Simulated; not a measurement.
Xe III, 52 electrons, occupied as [Kr] 4d10 5s2 5p4. All-electron calculation, scalar-relativistic Kohn-Sham, BP86, spin-polarised, spherical densities, finite nucleus; open shells are filled with parallel spins first (spin-orbit coupling, left out, can overturn this in heavy ions); Fermi nuclear charge, rms radius 4.7859 fm. Program: a radial shooting solver on a logarithmic mesh with Libxc functionals.

X-ray form factor f0, the Fourier transform of the density (f0(0) = 52):

sin(theta)/lambda (1/angstrom)  f0 (electrons)
0.05                                    51.233
0.1                                     49.150
0.15                                    46.273
0.2                                     43.147
0.25                                    40.136
0.3                                     37.392
0.4                                     32.690
0.5                                     28.760
0.6                                     25.452
0.8                                     20.617
1                                       17.577
1.25                                    14.858
1.5                                     12.462
2                                        8.535

Time and hardware: the run behind this took 0.34 s of wall time on one thread (processor not recorded).
